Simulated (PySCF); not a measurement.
How PBE and B3LYP compare on the HOMO–LUMO gap of the Kohn–Sham levels of molecules with a metal or metalloid centre.

Values in eV, from PySCF. Where two bases are given, the first is that of PBE. B3LYP is a level with its own limits.

```
system                               basis   PBE  B3LYP  PBE − B3LYP
-------------------------------  ---------  ----  -----  -----------
Ge(Me)2(SMe)2 singlet             def2-SVP  4.67   6.39        -1.72
Al2(mu-F)2(Me)4 singlet           def2-SVP  6.27   7.89        -1.62
B(F)2(SH) singlet                def2-TZVP  6.22   7.97        -1.75
Si(Cl)3(nBu) singlet              def2-SVP  7.06   8.96        -1.91
B(Cl)(I)(Me) singlet             def2-TZVP  3.92   5.55        -1.63
B(H)2(Me)(MeCN) singlet          def2-TZVP  4.58   6.35        -1.78
Se(Me)(GeH3) singlet             def2-TZVP  4.20   5.70        -1.50
Ga(F)2(nPr) singlet              def2-TZVP  5.82   7.52        -1.70
Al(H)2(OEt) singlet              def2-TZVP  4.66   6.41        -1.76
B(H)2(Cl) singlet                def2-TZVP  4.41   6.36        -1.95
C[Si](C)(O)O[Si](O)(O)O singlet   def2-SVP  6.21   8.00        -1.79
Ga(H)(SH)2 singlet               def2-TZVP  4.34   5.77        -1.44
CB(C)C[Si](Cl)(Cl)Cl singlet     def2-TZVP  5.45   7.33        -1.88
In(H)2(SiH3) singlet             def2-TZVP  3.47   4.75        -1.28
Sn(Me)(Vi)(OMe)2 singlet          def2-SVP  3.86   5.91        -2.05
Sn(I)(NH2) singlet               def2-TZVP  3.01   4.25        -1.24
Sn(H)(OH)(NH2)2 singlet          def2-TZVP  4.55   6.33        -1.79
Sn(All)2(H)2 singlet              def2-SVP  4.40   5.92        -1.52
K(OH) singlet                    def2-TZVP  2.02   3.48        -1.46
boron monoxide dimer singlet     def2-TZVP  6.10   8.01        -1.91
Ge(OH)3(SiMe3) singlet            def2-SVP  5.71   7.48        -1.77
Al(All)(H)2 singlet              def2-TZVP  4.28   5.79        -1.52
CB(C)NB(C)C singlet               def2-SVP  5.72   7.72        -2.00
CB(C)[SiH2][SiH](C)C singlet      def2-SVP  3.90   5.59        -1.69
```

The mean difference from B3LYP is -1.69 eV (median -1.73) and the mean absolute one 1.69 eV (median 1.73); PBE lies above in 0 and below in 24 of 24 cases. It is closest for Sn(I)(NH2) singlet (-1.24), In(H)2(SiH3) singlet (-1.28), Ga(H)(SH)2 singlet (-1.44) and furthest off for Sn(Me)(Vi)(OMe)2 singlet (-2.05), CB(C)NB(C)C singlet (-2.00), B(H)2(Cl) singlet (-1.95).
